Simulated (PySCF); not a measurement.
Choosing a molecule for a target property.

Species are written as SMILES; each is one conformer at its optimised geometry, gas phase, non-relativistic unless stated. Electronic properties by PySCF.

The conformers computed, where there is a choice (atom-mapped SMILES and torsion angles):
- `[CH3:1][c:2]1[cH:3][s:4][c:5]([CH:6]([CH3:7])[CH3:8])[p:9]1`: S4–C5–C6–C7 62°
- `[CH3:1][CH2:2][N:3]([CH3:4])[CH2:5][CH2:6][C:7]([F:8])([F:9])[F:10]`: C1–C2–N3–C4 172°, C2–N3–C5–C6 -63°, N3–C5–C6–C7 -179°, C5–C6–C7–F8 -60°
- `[CH3:1][C:2](=[O:3])/[C:4](=[CH:5]/[O:6][SiH3:7])[C@@H:8]([CH3:9])[Cl:10]`: C1–C2–C4–C5 -3°, C4–C5–O6–Si7 -157°, C2–C4–C8–C9 117°
- `[CH3:1][CH2:2][P@@:3]1(=[S:4])[CH:5]=[CH:6][C:7]([CH3:8])=[CH:9]1`: C1–C2–P3–S4 -178°

**Question.** Wanted: dipole moment below 2 D (PBE0/pcSseg-1) and HOMO energy above -7.4 eV (PBE0/pcSseg-1), at GFN2-xTB geometries. Which candidate meets both?
A. `Cc1csc(C(C)C)p1`
B. `C#C[C@@H]1CC(F)=C(F)[S@]1=O`
C. `CCN(C)CCC(F)(F)F`
D. `CC(=O)/C(=C/O[SiH3])[C@@H](C)Cl`

**Answer.** A. Computed values:
```
                        species  dipole moment  HOMO energy
                Cc1csc(C(C)C)p1         0.77 D     -6.63 eV
               CCN(C)CCC(F)(F)F         2.58 D     -6.31 eV
    C#C[C@@H]1CC(F)=C(F)[S@]1=O         3.65 D     -7.46 eV
CC(=O)/C(=C/O[SiH3])[C@@H](C)Cl         4.98 D     -7.27 eV
```

**Question.** Wanted: HOMO–LUMO gap above 7 eV (PBE0/pcSseg-1) and smallest rotational constant below 0.8 GHz (GFN2-xTB), at GFN2-xTB geometries. Which candidate meets both?
A. `CC(=O)/C(=C/O[SiH3])[C@@H](C)Cl`
B. `Cc1csc(C(C)C)p1`
C. `CCN(C)CCC(F)(F)F`
D. `CC[P@@]1(=S)C=CC(C)=C1`
E. `C#C[C@@H]1CC(F)=C(F)[S@]1=O`

**Answer.** C. Computed values:
```csv
species,HOMO–LUMO gap,smallest rotational constant
CC[P@@]1(=S)C=CC(C)=C1,4.25 eV,0.755 GHz
Cc1csc(C(C)C)p1,5.51 eV,0.692 GHz
CC(=O)/C(=C/O[SiH3])[C@@H](C)Cl,5.77 eV,0.507 GHz
C#C[C@@H]1CC(F)=C(F)[S@]1=O,6.68 eV,0.848 GHz
CCN(C)CCC(F)(F)F,7.47 eV,0.597 GHz
```

Timing: 5 timed runs behind this (PBE0/pcSseg-1 NMR shielding; inputs of 14 to 22 atoms) needed 28 s to 2.8 min of wall time each (median 48 s), on one thread of Arm Neoverse V1 or Intel Xeon at 2.5 GHz (where recorded). Some hosts were shared with other jobs.
